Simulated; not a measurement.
The numbers below are computed, except where a source is named.
Lu LII, 20 electrons, occupied as [Ne] 3s1 3p6 3d2 4f1 (not the ground configuration). Level of theory: scalar-relativistic Kohn-Sham, SOGGA, spin-polarised, spherical densities, point nucleus; open shells are filled with parallel spins first (spin-orbit coupling, left out, can overturn this in heavy ions) (a radial shooting solver on a logarithmic mesh with Libxc functionals).

Local quantities along the radius. ELF = 1/(1 + alpha^2) is the electron localisation function; alpha = (tau - tau_W)/tau_unif compares the Pauli kinetic energy density with that of the uniform gas (summed over spins); r v_xc is r times the local exchange-correlation potential of spin up (hartree bohr); 4 pi r^2 rho is in e/bohr; -r V(r) is the screened charge that the Kohn-Sham potential of spin up presents (atomic units). tau is taken from the large components.

r (bohr)	ELF	alpha	r v_xc	4 pi r^2 rho	-r V(r)
0.000891	0.999	0.02374	-0.1023	5.276	70.77
0.001124	0.999	0.02452	-0.1150	7.588	70.69
0.001417	0.999	0.02577	-0.1315	10.82	70.60
0.001787	0.999	0.02768	-0.1522	15.26	70.48
0.002254	0.999	0.03052	-0.1774	21.22	70.34
0.002842	0.999	0.03470	-0.2073	29.00	70.16
0.003585	0.998	0.04095	-0.2419	38.79	69.93
0.004521	0.997	0.05054	-0.2812	50.48	69.65
0.005701	0.996	0.06582	-0.3241	63.47	69.30
0.00719	0.992	0.09141	-0.3692	76.52	68.87
0.009067	0.982	0.1368	-0.4138	87.61	68.35
0.01143	0.953	0.2223	-0.4547	94.44	67.73
0.01442	0.868	0.3895	-0.4880	95.40	67.00
0.01819	0.669	0.7035	-0.5121	91.18	66.13
0.02293	0.430	1.151	-0.5316	86.02	65.13
0.02892	0.344	1.381	-0.5670	86.54	64.00
0.03648	0.455	1.095	-0.6493	97.01	62.77
0.046	0.666	0.7086	-0.7587	112.7	61.44
0.05801	0.785	0.5230	-0.8442	119.2	60.02
0.07316	0.748	0.5797	-0.8712	104.4	58.56
0.09226	0.452	1.101	-0.8360	75.53	57.10
0.1164	0.224	1.864	-0.8194	56.52	55.72
0.1467	0.425	1.164	-0.9638	57.83	54.54
0.1851	0.712	0.6362	-1.083	59.43	53.52
0.2334	0.692	0.6674	-1.043	42.85	52.68
0.2943	0.348	1.369	-0.8540	19.61	52.08
0.3712	0.060	3.945	-0.6381	6.176	51.70
0.4681	0.012	9.224	-0.4721	1.633	51.49
0.5903	0.002	21.92	-0.4232	0.3269	51.42
0.7444	0.000	84.99	-0.2362	0.03277	51.24
0.9388	0.000	668.1	-0.08539	0.001171	51.09

On this mesh the ELF has minima near r = 0.029, 0.12 bohr, which separate the shells, and maxima near 0.065 (0.79), 0.21 (0.74).

Run time: the run behind this needed 0.16 s of wall time on one thread (processor not recorded).
